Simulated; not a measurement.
The same atomization along the group Al, Ga, In.

Computed with an electronic-structure code on PBE0-D4/def2-TZVP structures; ΔE is electronic, products minus reactants. CCSD(T)/CBS adds triple-zeta CCSD(T) − MP2 to the extrapolated MP2 energy (def2 sets, frozen cores). This one scheme is used for every species, atoms too. Functionals use def2-TZVPP. No spin–orbit coupling; open shells (•) take unrestricted orbitals. Spin–orbit coupling would lower the free atoms: a little for Al, C, Cl; clearly for Ga; strongly for I, In. Elements past krypton have def2 core potentials. Bonds to Ga, I, In are less sure, by a few kJ/mol each and by 10 to 20 or more in all where they break to atoms, as the def2 sets lack core-valence functions. Scalar relativity is left out up to krypton.

```
                                         reaction  CCSD(T)/CBS(def2) (kJ/mol)
`[CH3][Al]([Cl])[I]` → Al• + C• + Cl• + 3 H• + I•                        2346
`[CH3][Ga]([Cl])[I]` → Ga• + C• + Cl• + 3 H• + I•                           ?
`[CH3][In]([Cl])[I]` → In• + C• + Cl• + 3 H• + I•                        2130
```

Problem. Fill in the missing values. (An estimate is asked.)

Solution. The calculation gave: `[CH3][Ga]([Cl])[I]` → Ga• + C• + Cl• + 3 H• + I•: +2220.1 kJ/mol.

Largest T1 diagnostic: 0.018, for Al•.

For atomizations the MP2-based limit and the directly extrapolated one differ by several kJ/mol either way, and by 10 to 25 for some Ge, Se and Sn compounds, so smaller differences from it don't rank the levels.

Wall times of runs on species here (7 atoms): PBE0-D4/def2-TZVPP single point (3 runs), 3 to 11 s each; PBE0-D4/def2-TZVP vibrational analysis (3 runs), 1.9 to 4.1 min each. They ran on 2 to 4 threads of Arm Neoverse V1 (where recorded). Some hosts were shared, so the times are rough. The program was a development build.
